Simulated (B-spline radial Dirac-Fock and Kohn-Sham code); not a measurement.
## Photoelectron lines of Md⁵⁺ at 710 eV

System: Md⁵⁺ in the configuration 1s2 2s2 2p6 3s2 3p6 3d10 4s2 4p6 4d10 4f14 5s2 5p6 5d10 5f10 6s2 6p6.

Input of the calculation (task.json; shells as n, l, electrons):

```json
{"items": [{
  "Z": 101,
  "q": 5,
  "cfg": [[1, 0, 2], [2, 0, 2], [2, 1, 6], [3, 0, 2], [3, 1, 6], [3, 2, 10], [4, 0, 2], [4, 1, 6], [4, 2, 10], [4, 3, 14], [5, 0, 2], [5, 1, 6], [5, 2, 10], [5, 3, 10], [6, 0, 2], [6, 1, 6]],
  "A": 258,
  "rrms": 5.8921,
  "do": ["binding", "quiet", "photo", "scan"],
  "hv": [34.5, 38.4, 47.7, 68.9, 176.0, 192.0, 241.0, 371.0, 392.0, 425.0, 710.0, 797.0, 1420.0, 3880.0, 4840.0, 5390.0, 15700.0, 18900.0, 31800.0, 33900.0, 52400.0, 80600.0, 125000.0, 156000.0]
}]}
```

Launch: `python xray_run.py task.json out`

Model: independent-particle photoionisation in a Dirac-Hartree-Slater potential with a Latter tail, all multipoles, thresholds from Dirac-Fock ΔSCF. Program: a B-spline atomic structure program. The asymmetry parameter β is from the dipole term alone. Kinetic energies are from the vacuum level. Open shells are spread statistically over j, without multiplet splitting.

The last column is dσ/dΩ = σ/(4π) · [1 − (β/2) P₂(cos θ)] at θ = 0° from the beam of unpolarised light.

| subshell | electrons | binding (eV) | kinetic (eV) | σ (kb) | β | dσ/dΩ (kb/sr) |
| --- | --- | --- | --- | --- | --- | --- |
| 4f5/2 | 6 | 697.7 | 12.31 | 466 | 1.22 | 14.5 |
| 4f7/2 | 8 | 678.7 | 31.31 | ? | ? | ? |
| 5s | 2 | 554.0 | 156.0 | 28.1 | 0.47 | 1.72 |
| 5p1/2 | 2 | 467.7 | 242.3 | 20.9 | -0.02 | 1.68 |
| 5p3/2 | 4 | 365.1 | 344.9 | 111 | 0.23 | 7.84 |
| 5d3/2 | 4 | 236.5 | 473.5 | 89.7 | -0.13 | 7.61 |
| 5d5/2 | 6 | 221.0 | 489.0 | 153 | 0.46 | 9.36 |
| 5f5/2 | 4.29 | 79.01 | 631.0 | 136 | 0.60 | 7.61 |
| 5f7/2 | 5.71 | 76.48 | 633.5 | 179 | 0.66 | 9.55 |
| 6s | 2 | 135.8 | 574.2 | 8.22 | 0.93 | 0.351 |
| 6p1/2 | 2 | 105.7 | 604.3 | 5.00 | 0.20 | 0.358 |
| 6p3/2 | 4 | 85.72 | 624.3 | 22.9 | 0.61 | 1.27 |

Question: What are σ and β for 4f7/2?

Answer: σ = 1210 kb, the largest of all subshells and 50 % of the total, and β = 1.21, which gives dσ/dΩ = 38.4 kb/sr.

Run: 7.8 s of CPU time on 1 thread of Neoverse-V1 (shared host), peak memory 0.44 GiB.
